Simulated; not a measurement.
Correlation energies from several functionals, in hartree. Species: Ge3+ [Ar] 3d10 4s1; Sr9+ [Ar] 3d10 4s1; Ar [Ar]; Bk4+ [Rn] 5f7; Hf44+ [Ar] 3d10. Method: non-relativistic Kohn-Sham, exchange-only LDA, spin-polarised, spherical densities, point nucleus; computed with a radial shooting solver on a logarithmic mesh with Libxc functionals. Every spin shell is full or empty, so the densities are truly spherical. Functionals are evaluated on that one density, not self-consistently.

functional,Ge3+,Sr9+,Ar,Bk4+,Hf44+
PW92,-2.7098,-2.9446,-1.4215,-10.083,-3.5800
VWN5,-2.7228,-2.9582,-1.4279,-10.123,-3.5918
PZ,-2.7053,-2.9429,-1.4195,-10.087,-3.5926
Wigner,-1.5358,-1.5556,-0.92919,-4.9888,-1.5598
Chachiyo,-2.6705,-2.9083,-1.3957,-9.9732,-3.5583
PBE,-1.4242,-1.5153,-0.70168,-6.0042,-1.6530
PBEsol,-1.6298,-1.7335,-0.81494,-6.6966,-1.9022
LYP,-1.4357,-1.5064,-0.75078,-5.1595,-1.5628
AM05,-2.5014,-2.7267,-1.2911,-9.5426,-3.3314
OP (B88),-1.3917,-1.4694,-0.72428,-5.0859,-1.5762
TPSS,-1.4258,-1.5167,-0.70612,-6.0013,-1.6566
revTPSS,-1.4452,-1.5331,-0.72348,-6.0436,-1.6677
SCAN,-1.4305,-1.5091,-0.69134,-6.0564,-1.6385
B95,-1.7237,-1.8973,-0.81331,-7.5366,-2.3614
Tao-Mo,-1.3606,-1.4529,-0.64738,-5.8908,-1.5953

Time and hardware: 5 timed runs behind this took 0.11 to 0.3 s of wall time each (median 0.14 s), on one thread (processor not recorded).
